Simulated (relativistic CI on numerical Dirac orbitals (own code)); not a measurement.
**Radial parameters of Ra LXXIX**

These numbers are calculated, not measured: Dirac-Coulomb-Breit CI, orbitals from a KLI potential per configuration, QED by a radiative potential, unscaled Slater integrals (own radial code, finite nucleus).

Slater integrals F^k, G^k are unscaled and averaged over j, outside the closed core 1s2; ζ comes from projecting the Hamiltonian with its Breit term on Σ l·s of the shell.

- 2s²2p⁵3s: ζ(2p) = 1.689e+07, G^1(2p,3s) = 189410 cm⁻¹; <r>(2p) = 0.05437, <r^2>(2p) = 0.003642, <r>(3s) = 0.1436, <r^2>(3s) = 0.02369 (bohr units).
- 2s²2p⁵3p: ζ(2p) = 1.6889e+07, F^2(2p,3p) = 488790, G^0(2p,3p) = 202690, G^2(2p,3p) = 215600, ζ(3p) = 4.7323e+06 cm⁻¹; <r>(2p) = 0.05439, <r^2>(2p) = 0.003645, <r>(3p) = 0.1426, <r^2>(3p) = 0.02367 (bohr units).
- 2s²2p⁵3d: ζ(2p) = 1.6903e+07, F^2(2p,3d) = 615260, G^1(2p,3d) = 574050, G^3(2p,3d) = 331480, ζ(3d) = 633230 cm⁻¹; <r>(2p) = 0.05439, <r^2>(2p) = 0.003645, <r>(3d) = 0.1269, <r^2>(3d) = 0.01853 (bohr units).

Averages of the first 10 configurations, taken without configuration mixing, which lowers the lowest level and can move excited configurations by several eV; other configurations of the list can lie among them:

```csv
Configuration,Parity,States,Average energy above the lowest level (eV)
2s²2p⁶,even,1,1.2
2s²2p⁵3s,odd,12,12841.4
2s²2p⁵3p,even,36,13626.6
2s²2p⁵3d,odd,60,14244.0
2s2p⁶3s,even,4,15587.9
2s2p⁶3p,odd,12,16364.9
2s2p⁶3d,even,20,16982.5
2s²2p⁵4s,odd,12,17924.6
2s²2p⁵4p,even,36,18246.8
2s²2p⁵4d,odd,60,18496.4
```

The run behind this took 0.43 s of wall time on one thread (processor not recorded).
